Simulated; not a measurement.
Fl XLIII, 72 electrons, occupied as [Xe] 4f14 5d4 (not the ground configuration).

Calculated with a radial shooting solver on a logarithmic mesh with Libxc functionals: scalar-relativistic Kohn-Sham, PBEsol, spin-polarised, spherical densities, point nucleus; open shells are filled with parallel spins first (spin-orbit coupling, left out, can overturn this in heavy ions).

Energy parts (eV):
| part | energy |
|---|---|
| total | -1320404.56 |
| kinetic | 1831018.18 |
| electron-nucleus | -3484918.87 |
| Hartree | 350756.99 |
| exchange-correlation | -17260.87 |

Orbitals (lengths in bohr, moments of r in powers of bohr; r(max) is where P^2 peaks):
orbital  occ.  eigenvalue (eV)    r(max)
1s up       1        -205346.9  0.004912
1s down     1        -205346.9  0.004912
2s up       1        -43409.83   0.03274
2s down     1        -43407.93   0.03274
2p up       3        -32213.99   0.03108
2p down     3        -32212.12   0.03108
3s up       1        -12752.44   0.09541
3s down     1        -12751.36   0.09542
3p up       3        -9777.680    0.1054
3p down     3        -9776.602    0.1054
3d up       5        -8114.728   0.08747
3d down     5        -8113.111   0.08748
4s up       1        -4678.646    0.2112
4s down     1        -4676.711    0.2113
4p up       3        -3709.083    0.2392
4p down     3        -3707.330    0.2392
4d up       5        -3072.473    0.2414
4d down     5        -3070.381    0.2414
4f up       7        -2500.014    0.2017
4f down     7        -2497.967    0.2017
5s up       1        -2195.644    0.4121
5s down     1        -2188.235    0.4113
5p up       3        -1839.157    0.4687
5p down     3        -1830.047    0.4680
5d up       4        -1577.482    0.5002
5d down     0        -1568.064    0.4994
5f up       0        -1337.038    0.5113
5f down     0        -1327.999    0.5104
6s up       0        -1272.963    0.7132
6s down     0        -1266.634    0.7144
6p up       0        -1108.212    0.8015
6p down     0        -1103.192    0.8029

The highest occupied level is 5d up at -1577.5 eV. Summed over all electrons, <r^2> = 5.464 bohr^2, which gives a Langevin (diamagnetic) susceptibility term of -4.33 x 10^-6 cm^3/mol. Spin moment in Bohr magnetons: 4.

The calculation behind this took 0.34 s of wall time on one thread (processor not recorded).
